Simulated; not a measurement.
Consider the isomerisation: `O[Si](O)(O)CF` → `OC(O)(O)[SiH2]F`.

Computed with an electronic-structure code on PBE0-D4/def2-TZVP structures; ΔE is electronic, products minus reactants. CBS: MP2 limit from def2 TZ/QZ plus the TZ coupled-cluster correction, frozen cores. DFT in def2-TZVPP. One conformer a species, not always the lowest.

CCSD(T)/CBS gives +279.1 kJ/mol.

Question: Another level gave +273.3 kJ/mol. Which?
A. CCSD/def2-TZVPP
B. PBE/def2-TZVPP
C. PBE0/def2-TZVPP
D. ωB97M-V/def2-TZVPP

Answer: D. ωB97M-V 273.3, PBE 250.8, CCSD/def2-TZVPP 278.0, PBE0 262.7 kJ/mol.

Largest T1 diagnostic among the species: 0.012.

From PBE to PBE0 (25 % exact exchange), in def2-TZVPP and without D4, ΔE moves by +12.0 kJ/mol. In def2-TZVPP, CCSD(T) changes the Hartree–Fock value by −14.2 kJ/mol (the triples alone add −4.6 kJ/mol) and MP2 changes it by −4.9 kJ/mol.

CCSD(T)/CBS has its own doubt, a few kJ/mol and more with outer-core shells, so smaller differences from it don't rank the levels.

Wall-clock times of runs on species here: CCSD(T)/def2-TZVPP single point (2 runs), 3.1 to 5.7 min each. They ran on 4 threads of Arm Neoverse V1 or Intel Xeon Platinum 8259CL. Shared hosts; development build.
